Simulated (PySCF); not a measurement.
## SiGe3H10O

The system: SiGe3H10O, a small molecule; neutral, singlet. The structure, one conformer, was relaxed in the gas phase by PBE0-D3(BJ)/def2-SVP. No frequency run checks that it is a minimum.

SMILES: O[Si]([GeH3])([GeH3])[GeH3]

Coordinates in Å:
```
Si1     0.223    0.288    0.122
Ge2     0.555   -1.599    1.533
Ge3     0.427   -0.358   -2.174
Ge4    -1.960    1.204    0.466
O5      1.414    1.401    0.546
H6      0.403   -1.210    3.016
H7      1.950   -2.210    1.314
H8     -0.508   -2.663    1.195
H9      1.770   -1.067   -2.438
H10    -0.718   -1.312   -2.567
H11     0.356    0.882   -3.091
H12    -2.132    2.506   -0.346
H13    -2.197    1.537    1.952
H14    -3.044    0.209    0.006
H15     1.407    2.230    0.056
```

Shieldings: GIAO PBE0/pcSseg-1. Shifts are against computed references at the same level: H TMS (σ 31.27 ppm), Si TMS (σ 352.0 ppm). Core levels by delta-SCF with SCAN, pcX-2 on the ionised atom and pcseg-1 elsewhere, spin-free X2C (2p3/2 is the spin-free 2p value less a third of a first-order spin-orbit splitting); from the vacuum level, for chosen atoms.

(1) Give the shieldings and core levels atom by atom.

(2) By CAM-B3LYP/def2-SVPD (TDDFT singlets, Tamm-Dancoff triplets, ionisation by delta-SCF), where does absorption start, and what does vertical ionisation take?

Answers

(1) 
```
      atoms   bonded to  σ (ppm)  δ (ppm)  core level (eV)
        Si1  3 Ge + 1 O    330.0     22.0     2p3/2 106.75
        Ge2  1 Si + 3 H   1657.1        -                -
    Ge3 Ge4  1 Si + 3 H   1663.2        -                -
         O5  1 Si + 1 H    323.4        -        1s 538.28
   H6 H7 H8        1 Ge    27.51     3.76                -
 H9 H10 H11        1 Ge    27.61     3.66                -
H12 H13 H14        1 Ge    27.61     3.66                -
        H15         1 O    31.50    -0.24                -
```

Values are those of this one static structure, with the three H of a rotating XH3 group averaged; atoms that internal rotation interchanges would show their mean in an NMR spectrum.

(2) The lowest singlet lies at 5.49 eV (f 0.002), the strongest of the first 6 at 6.62 eV (f 0.186), the lowest triplet at 5.05 eV; vertical ionisation takes 9.24 eV.

Shieldings and excitations lack spin-orbit coupling, which matters at and next to atoms heavier than Zn.

Timing: 3 timed runs behind this (inputs of 15 atoms) took 24 s to 3.6 min of wall time each, on one thread of Arm Neoverse V1. For example: PBE0/pcSseg-1 NMR shielding, 56 s; TDDFT CAM-B3LYP/def2-SVPD, 3.6 min. Each time covers all that its run computed. The hosts were shared with other jobs, which can slow a run.
